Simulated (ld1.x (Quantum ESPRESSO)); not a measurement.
## nitrogen (N) ultrasoft: all-electron and pseudo phase curves

N (Z = 7), ultrasoft, made with ld1.x (Quantum ESPRESSO) 7.5 (PW91, scalar-relativistic). Core [He], reference 2s2 2p3. Waves: 2s (bound): rcut 0.80, rcutus 1.00 bohr; 2s channel at 0.3 Ry: rcut 0.80, rcutus 1.00 bohr; 2p (bound): rcut 1.75, rcutus 2.05 bohr; 2p channel at 0.9 Ry: rcut 1.75, rcutus 2.05 bohr. Local part: all-electron potential smoothed inside 0.75 bohr (lloc = -1). Core correction: Bessel-smoothed model core, default radius (core density twice the valence density). Augmentation charge: built from norm-conserving waves at rcut, not smoothed further.

The phase is arctan(r·u′/u) with u = r·R(r), unwrapped; energies in Ry, scanned from -3 to 5 Ry. A pole is an energy at which the radial function vanishes at the test radius. The pseudo phase is shifted by a multiple of π to meet the all-electron one at the reference energy, and phase errors are pseudo minus all-electron; the curves can meet again beyond the range given. Levels narrower than the energy grid can be missing from the lists of poles.

**Question.** For each channel, where are the poles, and over which energies does the pseudopotential scatter like the atom?

**Answer.**

```
channel  radius (bohr)  reference energy (Ry)  poles, all-electron      poles, pseudo  unbroken range about the reference energy with phases within 0.05 rad  phase error 1 Ry above the reference energy (rad)
      s           2.25                  -1.37                -0.95              -0.95                                                        the whole range                                             +0.000
      p           2.25                  -0.53                -0.04  -2.25, 0.02, 0.33                                                            -0.7 to 0.1                                             -3.013
```

The ghost test of this file was not conclusive. Its overlap operator is not positive definite in a basis up to 400 Ry (lowest eigenvalue p -5.65), so the file is unfit for use: the generalised eigenproblem breaks down once the basis is large enough, and its test numbers describe a broken file.

Phases in the s channel:

| E (Ry) | all-electron | pseudo |
| --- | --- | --- |
| -3.00 | 1.245 | 1.245 |
| -2.76 | 1.214 | 1.214 |
| -2.52 | 1.170 | 1.170 |
| -2.28 | 1.100 | 1.100 |
| -2.04 | 0.971 | 0.971 |
| -1.80 | 0.644 | 0.644 |
| -1.56 | -0.384 | -0.384 |
| -1.32 | -1.234 | -1.234 |
| -1.08 | -1.498 | -1.498 |
| -0.84 | -1.616 | -1.616 |
| -0.60 | -1.687 | -1.687 |
| -0.36 | -1.739 | -1.739 |
| -0.12 | -1.783 | -1.783 |
| 0.12 | -1.824 | -1.824 |
| 0.36 | -1.867 | -1.867 |
| 0.60 | -1.914 | -1.914 |
| 0.84 | -1.969 | -1.969 |
| 1.08 | -2.037 | -2.037 |
| 1.32 | -2.127 | -2.127 |
| 1.56 | -2.252 | -2.252 |
| 1.80 | -2.433 | -2.433 |
| 2.04 | -2.703 | -2.703 |
| 2.28 | -3.078 | -3.077 |
| 2.52 | -3.492 | -3.491 |
| 2.76 | -3.832 | -3.831 |
| 3.00 | -4.066 | -4.065 |
| 3.24 | -4.222 | -4.222 |
| 3.48 | -4.330 | -4.330 |
| 3.72 | -4.408 | -4.407 |
| 3.96 | -4.466 | -4.466 |
| 4.20 | -4.512 | -4.511 |
| 4.44 | -4.548 | -4.548 |
| 4.68 | -4.579 | -4.579 |
| 4.92 | -4.604 | -4.604 |

Cost: the run behind this needed 0.93 s on one thread (processor not recorded).
